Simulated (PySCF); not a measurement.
**In(IMe)H3: computed shieldings and shifts**

In(IMe)H3, C5H11InN2, point group C1.

Geometry:
| atom | x (Å) | y (Å) | z (Å) |
| --- | --- | --- | --- |
| In1 | 0.015 | -0.034 | -2.515 |
| C2 | 0.011 | 0.012 | -0.195 |
| N3 | -0.107 | 1.075 | 0.628 |
| C4 | -0.238 | 2.443 | 0.166 |
| C5 | -0.098 | 0.687 | 1.950 |
| C6 | 0.034 | -0.667 | 1.952 |
| N7 | 0.100 | -1.052 | 0.631 |
| C8 | 0.234 | -2.419 | 0.169 |
| H9 | -1.203 | 2.589 | -0.336 |
| H10 | -0.163 | 3.119 | 1.026 |
| H11 | 0.561 | 2.674 | -0.550 |
| H12 | -0.179 | 1.393 | 2.771 |
| H13 | 0.092 | -1.374 | 2.775 |
| H14 | 1.027 | -2.477 | -0.589 |
| H15 | 0.496 | -3.061 | 1.019 |
| H16 | -0.704 | -2.767 | -0.284 |
| H17 | 1.735 | -0.115 | -2.844 |
| H18 | -0.788 | 1.477 | -2.890 |
| H19 | -0.887 | -1.510 | -2.801 |

GIAO calculations in PySCF 2.14.0 with density-fitted response routines on the PBE0-D3(BJ)/def2-SVP structure: isolated species, scalar relativity only through the core potential, equivalent atoms averaged; basis pcSseg-1 (def2-TZVP on In).

Q: Give the isotropic shieldings (ppm) with KT2, PBE0.

A: 
```tsv
atoms	environment	KT2	PBE0
N3/N7	nitrogen bonded to 3 C	60.3	53.2
C2	carbon bonded to In, 2 N	5.4	-10.5
C5/C6	carbon bonded to C, N, H	66.9	58.8
C4/C8	carbon bonded to N, 3 H	142.9	144.6
H12/H13	hydrogen on a carbon bonded to C, N	24.56	24.55
H17/H18/H19	hydrogen on a In bonded to C	26.60	26.85
H9/H10/H11/H14/H15/H16	hydrogen on a carbon bonded to N	27.38	27.48
HOMO–LUMO gap (eV)	–	4.36	6.36
```

Q: And the chemical shifts, against references computed in the same way?

A: 
```
                 atoms  nucleus, reference    KT2   PBE0
                 N3/N7            ¹⁵N, NH3  204.0  212.4
                    C2            ¹³C, TMS  177.9  194.9
                 C5/C6            ¹³C, TMS  116.3  125.6
                 C4/C8            ¹³C, TMS   40.3   39.8
               H12/H13             ¹H, TMS   6.62   6.72
           H17/H18/H19             ¹H, TMS   4.57   4.42
H9/H10/H11/H14/H15/H16             ¹H, TMS   3.80   3.79
```

Q: Which part of the shielding of N3/N7 depends on the functional?

A: Diamagnetic: KT2 338, PBE0 339 ppm; paramagnetic: KT2 -278, PBE0 -286 ppm. The diamagnetic part, set mainly by inner electrons, hardly moves; the paramagnetic part goes with low-lying magnetically allowed excitations and carries the spread.

In is described by an effective core potential, so it has no shielding of its own here; spin–orbit effects on the atoms bonded to it, which can be large, are absent, and the values of these neighbours are rough. Experimental scales use liquid or dissolved standards, which lie at an offset from isolated NH3 (liquid NH3: subtract about 20 ppm). Unscaled 15N shifts of sp2 nitrogen come out 20 to 40 ppm too high even then.

Wall-clock times with 19 atoms in the input: PBE0/pcSseg-1 In:def2-TZVP NMR shielding, 47 s; KT2/pcSseg-1 In:def2-TZVP NMR shielding, 57 s. They ran on one thread of Arm Neoverse V2. The times give a sense of scale, and aren't a controlled comparison. The hosts were shared with other jobs.
